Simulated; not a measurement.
Task: Species: the polonium ion Po+. Configuration: [Hg] 6p3. Method: Dirac Kohn-Sham, Slater X-alpha with alpha = 0.667, spin-unpolarised, spherical densities, point nucleus; open shells are shared between the two j in proportion to 2j + 1; computed with a radial shooting solver on a logarithmic mesh with Libxc functionals. Some entries of the table are withheld. Estimate them.

orbital,occ.,eigenvalue (hartree),r(max) (bohr)
1s1/2,2,-3419.465,0.009476
2s1/2,2,-616.8145,(1)
2p1/2,2,-592.9922,0.04041
2p3/2,4,-502.7943,0.04837
3s1/2,2,-149.8453,0.1562
3p1/2,2,-139.0620,0.1453
3p3/2,4,-118.8011,0.1613
3d3/2,4,-101.1615,0.1249
3d5/2,6,-96.88117,0.1293
4s1/2,2,-35.00388,0.3502
4p1/2,2,-30.29819,0.3472
4p3/2,4,-25.26260,0.3796
4d3/2,4,-17.61598,0.3697
4d5/2,6,-16.67666,0.3795
4f5/2,6,-6.72004,0.3320
5s1/2,2,-6.55668,0.7534
4f7/2,8,-6.50034,0.3365
5p1/2,2,-4.89522,0.7859
5p3/2,4,-3.88906,0.8620
5d3/2,4,-1.55284,0.9825
5d5/2,6,-1.42567,1.012
6s1/2,2,-0.87752,1.778
6p1/2,1,-0.51765,(2)
6p3/2,2,-0.41518,(3)

Result: 
(1) 2s1/2 r(max) (bohr): 0.05549
(2) 6p1/2 r(max) (bohr): 2.056
(3) 6p3/2 r(max) (bohr): 2.323

The calculation behind this took 0.24 s (wall time) on one thread (processor not recorded).
